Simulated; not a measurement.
Ionisation ladder of californium, from Cf LXVII to Cf LXXXVIII. Each ion is in the ground configuration listed by NIST, and IE = E(next ion) - E(this ion). Method: scalar-relativistic Kohn-Sham, LDA (Slater exchange, VWN5 correlation), spin-polarised, spherical densities, finite nucleus; open shells are filled with parallel spins first (spin-orbit coupling, left out, can overturn this in heavy ions); Fermi nuclear charge, rms radius 5.84 fm (estimated from 0.836 A^(1/3) + 0.57 fm); computed with a radial shooting solver on a logarithmic mesh with Libxc functionals.

| species | configuration | E (hartree) | IE, Delta-SCF (eV) | -e(HOMO) (eV) | HOMO | <r> HOMO (bohr) | IE, NIST (eV) | kind | error (eV) |
|---|---|---|---|---|---|---|---|---|---|
| Cf LXVII | [Ar] 3d10 4s2 4p2 | -29015.2933 | 4785.3 | 4748.0 | 4p up | 0.274 | 5100 | theory | -314.7 |
| Cf LXVIII | [Ar] 3d10 4s2 4p1 | -28839.4367 | 4866.1 | 4829.4 | 4p up | 0.273 | 5190 | theory | -323.9 |
| Cf LXIX | [Ar] 3d10 4s2 | -28660.6122 | 5459.4 | 5422.2 | 4s | 0.259 | 5430 | theory | +29.4 |
| Cf LXX | [Ar] 3d10 4s1 | -28459.9835 | 5552.3 | 5514.9 | 4s up | 0.258 | 5520 | theory | +32.3 |
| Cf LXXI | [Ar] 3d10 | -28255.9420 | 8835.2 | 8749.8 | 3d | 0.123 | 8730 | theory | +105.2 |
| Cf LXXII | [Ar] 3d9 | -27931.2527 | 9019.1 | 8933.2 | 3d down | 0.123 | 8900 | theory | +119.1 |
| Cf LXXIII | [Ar] 3d8 | -27599.8050 | 9203.9 | 9117.6 | 3d down | 0.122 | 9090 | theory | +113.9 |
| Cf LXXIV | [Ar] 3d7 | -27261.5670 | 9389.4 | 9302.8 | 3d down | 0.121 | 9290 | theory | +99.4 |
| Cf LXXV | [Ar] 3d6 | -26916.5129 | 9575.3 | 9488.5 | 3d down | 0.121 | 9480 | theory | +95.3 |
| Cf LXXVI | [Ar] 3d5 | -26564.6268 | 9812.9 | 9723.2 | 3d up | 0.120 | 9660 | theory | +152.9 |
| Cf LXXVII | [Ar] 3d4 | -26204.0098 | 10005.0 | 9914.8 | 3d up | 0.119 | 10140 | theory | -135.0 |
| Cf LXXVIII | [Ar] 3d3 | -25836.3326 | 10198.0 | 10107.4 | 3d up | 0.119 | 10330 | theory | -132.0 |
| Cf LXXIX | [Ar] 3d2 | -25461.5641 | 10391.6 | 10300.7 | 3d up | 0.118 | 10550 | theory | -158.4 |
| Cf LXXX | [Ar] 3d1 | -25079.6802 | 10585.6 | 10494.6 | 3d up | 0.118 | 10740 | theory | -154.4 |
| Cf LXXXI | [Ar] | -24690.6666 | 11659.8 | 11582.3 | 3p | 0.131 | 11300 | theory | +359.8 |
| Cf LXXXII | [Ne] 3s2 3p5 | -24262.1758 | 11832.5 | 11755.3 | 3p down | 0.130 | 11470 | theory | +362.5 |
| Cf LXXXIII | [Ne] 3s2 3p4 | -23827.3390 | 12002.5 | 11926.6 | 3p down | 0.130 | 11650 | theory | +352.5 |
| Cf LXXXIV | [Ne] 3s2 3p3 | -23386.2542 | 12222.3 | 12141.9 | 3p up | 0.129 | 11820 | theory | +402.3 |
| Cf LXXXV | [Ne] 3s2 3p2 | -22937.0937 | 12398.0 | 12317.8 | 3p up | 0.129 | 13450 | theory | -1052.0 |
| Cf LXXXVI | [Ne] 3s2 3p1 | -22481.4774 | 12570.8 | 12492.0 | 3p up | 0.128 | 13660 | theory | -1089.2 |
| Cf LXXXVII | [Ne] 3s2 | -22019.5078 | 14133.6 | 14059.2 | 3s | 0.125 | 14080 | theory | +53.6 |
| Cf LXXXVIII | [Ne] 3s1 | -21500.1077 | 14328.7 | 14253.6 | 3s up | 0.125 | 14280 | theory | +48.7 |

Reference values: NIST Atomic Spectra Database (exp. = measured, semi-emp. = semi-empirical, theory = theoretical value adopted there). The ionisation energy per charge of the ion left behind rises most, in proportion, at Cf LXXI ([Ar] 3d10), from 79.318 to 124.44 eV. Open shells are spherical and high-spin; term and fine-structure splittings are not resolved. Spin-orbit splitting is averaged out at the scalar-relativistic level.

Timing: 23 timed runs behind this took 0.09 to 0.2 s of wall time each (median 0.13 s), on one thread (processor not recorded).
